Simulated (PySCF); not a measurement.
Run record: excited-state job, Ag(CO)(OMe) (`C[O][Ag]<-[C-]#[O+]`).

Method: TDDFT CAM-B3LYP/def2-SVPD, vertical, gas phase, core orbitals frozen in the response, def2 core potentials past Kr (PySCF 2.14.0, density-fitted response routines). Geometry: PBE0-D3(BJ)/def2-SVP. The input is one job of a driver script: a line of settings, then coordinates in Å.

Input:
```
{"job": {"kind": "uv", "xc": "CAM-B3LYP", "basis": "def2-SVPD", "ip": true, "nstates": 10}, "charge": 0, "multiplicity": 1}
Ag    -0.192944    -0.750504     1.035530
C     -0.432982    -1.022044     2.960517
O     -0.568765    -1.135661     4.076163
O      0.041219    -0.554880    -0.894131
C      0.241305     0.604224    -1.614810
H     -0.574945     1.351740    -1.504853
H      0.301509     0.372937    -2.698043
H      1.185603     1.134188    -1.360373
```

Output:
```
coarse grid: 36344 points
cycle   1  E = -374.1393010095  dE = -1.125e+01  |g| = 1.921e+00  |ddm| = 1.020e+01
cycle   2  E = -351.3511059471  dE =  2.279e+01  |g| = 7.404e+00  |ddm| = 2.078e+02
cycle   3  E = -374.9257589484  dE = -2.357e+01  |g| = 8.983e-01  |ddm| = 2.095e+02
cycle   4  E = -375.0181509131  dE = -9.239e-02  |g| = 7.542e-01  |ddm| = 2.632e+00
cycle   5  E = -375.1170800489  dE = -9.893e-02  |g| = 1.061e-01  |ddm| = 7.359e-01
cycle   6  E = -375.1182178537  dE = -1.138e-03  |g| = 8.094e-02  |ddm| = 2.570e-01
cycle   7  E = -375.1193580499  dE = -1.140e-03  |g| = 1.800e-02  |ddm| = 6.297e-02
cycle   8  E = -375.1194234442  dE = -6.539e-05  |g| = 2.762e-03  |ddm| = 3.508e-02
cycle   9  E = -375.1194265364  dE = -3.092e-06  |g| = 1.089e-03  |ddm| = 8.451e-03
final grid: 75392 points
cycle  10  E = -375.1194248788  dE = -1.698e-07  |g| = 1.053e-03  |ddm| = 3.942e-03
cycle  11  E = -375.1194247279  dE =  1.509e-07  |g| = 1.426e-03  |ddm| = 2.759e-03
cycle  12  E = -375.1194251460  dE = -4.181e-07  |g| = 2.557e-04  |ddm| = 1.401e-03
cycle  13  E = -375.1194251596  dE = -1.365e-08  |g| = 3.848e-05  |ddm| = 2.688e-04
cycle  14  E = -375.1194251610  dE = -1.362e-09  |g| = 2.936e-05  |ddm| = 1.763e-04
cycle  15  E = -375.1194251613  dE = -2.794e-10  |g| = 1.296e-05  |ddm| = 6.006e-05
converged SCF energy = -375.1194251613

Static polarisability (au): isotropic 62.364, principal 45.464 46.555 95.072

Singlet excitations
state   eV       nm        f      main configurations
  1   3.5706    347.2   0.00011   H->L 0.96
  2   3.7386    331.6   0.01408   H-1->L 0.59, H->L+1 0.37
  3   3.7875    327.4   0.00952   H-1->L+1 0.95
  4   4.1273    300.4   0.11847   H->L+1 0.57, H-1->L 0.34
  5   5.1482    240.8   0.00774   H->L+2 0.82, H->L+5 0.10
  6   5.5290    224.2   0.02312   H-1->L+2 0.69, H-2->L 0.16
  7   5.5496    223.4   0.02323   H-2->L+1 0.91
  8   5.6477    219.5   0.10645   H-2->L 0.70, H-1->L+2 0.13
  9   6.2719    197.7   0.00756   H->L+3 0.84
 10   6.4197    193.1   0.01018   H->L+4 0.83

Triplet excitations (Tamm-Dancoff, eV): 3.4260 3.5086 3.5927 3.6427
Vertical ionisation energy (delta-SCF) = 8.3592 eV
Vertical electron affinity (delta-SCF) = 0.4408 eV
```

The SCF starts on a coarse grid where the log names one; the energy can jump when the final grid takes over, and dE then counts from the start density on the new grid. H and L stand for HOMO and LUMO; the number after each pair is its weight.

Which computed singlet has the largest oscillator strength, and what do all of them sum to?

State 4 at 4.13 eV (300 nm), f = 0.118; the 10 states sum to 0.320.

How does the lowest singlet excitation compare with the HOMO–LUMO gap?

HOMO -7.66 eV and LUMO -1.37 eV give a gap of 6.29 eV; S1 at 3.57 eV lies 2.72 eV below it.

Summary of the converged run: HOMO -7.66 eV, LUMO -1.37 eV; lowest singlet 3.57 eV; lowest triplet 3.43 eV (Tamm–Dancoff); mean polarisability 62.4 au.

Atoms past krypton carry effective core potentials; spin–orbit coupling is left out.

On an x86-64 server with one thread, on a shared host, this took 39 s wall.
Labels such as C1 count atoms from 1, the log's own numbers from 0.
